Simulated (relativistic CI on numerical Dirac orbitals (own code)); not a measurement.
## Inner-shell lines of Xe³⁰⁺

Method of calculation: Dirac-Coulomb-Breit CI, separate exchange-only KLI orbitals for each configuration, model QED, valence Slater integrals scaled by 0.85 (own radial code, finite nucleus).

Configurations in the expansion (outside the closed core 1s2 2p6 3s2 3p6): 2s2.3d6, 2s.3d6.4p. Levels of other configurations are missing.

The table holds the strongest lines. The upper levels have an inner-shell vacancy. Auger decay, open to those above the ionisation limit, is not computed, and radiative decays to configurations outside the model are missing too. Absolute energies can be off by a few tenths of a per cent, and at this charge the scaling can make term splittings too narrow, so close lines can change order. LS names give the leading component, which can be well under half, for lower levels too. Brackets number the levels in order of energy.

```tsv
λ (Å)	Upper	Lower	A (s⁻¹)	gA (s⁻¹)
2.18704	2s.3d6.4p 5F°_5 [36]	2s2.3d6 5D_4 [1]	1.65e+13	1.82e+14
2.18565	2s.3d6.4p 5H°_6 [49]	2s2.3d6 3G_5 [8]	1.13e+13	1.47e+14
2.18527	2s.3d6.4p 5H°_5 [48]	2s2.3d6 5D_4 [6]	1.29e+13	1.42e+14
2.18526	2s.3d6.4p 3I°_7 [54]	2s2.3d6 3H_6 [7]	1.94e+13	2.91e+14
2.18462	2s.3d6.4p 3H°_5 [86]	2s2.3d6 3G_4 [12]	1.49e+13	1.64e+14
2.18403	2s.3d6.4p 3K°_6 [110]	2s2.3d6 3H_5 [19]	1.12e+13	1.46e+14
2.18378	2s.3d6.4p 3K°_7 [124]	2s2.3d6 1I_6 [21]	1.54e+13	2.30e+14
2.18346	2s.3d6.4p 3G°_5 [157]	2s2.3d6 1G_4 [24]	1.18e+13	1.30e+14
2.18083	2s.3d6.4p 3G°_5 [162]	2s2.3d6 1I_6 [21]	1.20e+13	1.32e+14
2.17738	2s.3d6.4p 5D°_4 [59]	2s2.3d6 5D_4 [1]	2.26e+13	2.03e+14
2.177	2s.3d6.4p 5P°_3 [60]	2s2.3d6 5D_4 [1]	3.01e+13	2.11e+14
2.1768	2s.3d6.4p 5F°_5 [114]	2s2.3d6 5D_4 [6]	1.30e+13	1.43e+14
2.17588	2s.3d6.4p 3F°_4 [125]	2s2.3d6 5D_4 [6]	1.65e+13	1.48e+14
2.17566	2s.3d6.4p 3F°_4 [148]	2s2.3d6 3G_5 [8]	1.56e+13	1.41e+14
2.17546	2s.3d6.4p 1F°_3 [131]	2s2.3d6 5D_4 [6]	2.35e+13	1.65e+14
2.17539	2s.3d6.4p 3H°_6 [150]	2s2.3d6 3H_6 [7]	2.17e+13	2.82e+14
2.17531	2s.3d6.4p 3G°_5 [152]	2s2.3d6 3H_6 [7]	1.89e+13	2.08e+14
2.17476	2s.3d6.4p 3H°_5 [250]	2s2.3d6 3H_5 [19]	1.48e+13	1.62e+14
2.1747	2s.3d6.4p 3H°_5 [223]	2s2.3d6 3G_4 [12]	1.58e+13	1.74e+14
2.17465	2s.3d6.4p 3F°_4 [224]	2s2.3d6 3G_4 [12]	1.62e+13	1.46e+14
2.17455	2s.3d6.4p 3I°_7 [267]	2s2.3d6 1I_6 [21]	1.04e+13	1.56e+14
2.1744	2s.3d6.4p 3F°_4 [338]	2s2.3d6 3F_4 [28]	1.62e+13	1.45e+14
2.17439	2s.3d6.4p 1I°_6 [271]	2s2.3d6 1I_6 [21]	2.34e+13	3.05e+14
2.17408	2s.3d6.4p 1H°_5 [276]	2s2.3d6 1I_6 [21]	1.26e+13	1.39e+14
2.17388	2s.3d6.4p 3I°_6 [173]	2s2.3d6 3G_5 [8]	1.45e+13	1.88e+14
2.17367	2s.3d6.4p 3I°_7 [176]	2s2.3d6 3H_6 [7]	2.04e+13	3.05e+14
2.17346	2s.3d6.4p 3F°_4 [364]	2s2.3d6 1G_4 [29]	1.62e+13	1.46e+14
2.17344	2s.3d6.4p 3G°_5 [350]	2s2.3d6 3F_4 [28]	1.26e+13	1.39e+14
2.17315	2s.3d6.4p 3H°_6 [186]	2s2.3d6 3H_6 [7]	1.22e+13	1.58e+14
2.17302	2s.3d6.4p 3G°_5 [367]	2s2.3d6 1G_4 [29]	2.45e+13	2.70e+14
2.17299	2s.3d6.4p 3G°_5 [325]	2s2.3d6 1G_4 [24]	1.94e+13	2.13e+14
2.17287	2s.3d6.4p 3I°_7 [290]	2s2.3d6 1I_6 [21]	2.03e+13	3.04e+14
2.17282	2s.3d6.4p 5G°_6 [281]	2s2.3d6 3H_5 [19]	1.67e+13	2.17e+14
2.17281	2s.3d6.4p 5F°_5 [166]	2s2.3d6 5D_4 [6]	1.31e+13	1.45e+14
2.17226	2s.3d6.4p 3G°_5 [287]	2s2.3d6 3H_5 [19]	1.23e+13	1.35e+14
```

The run behind this needed 0.41 s of wall time on one thread (processor not recorded).
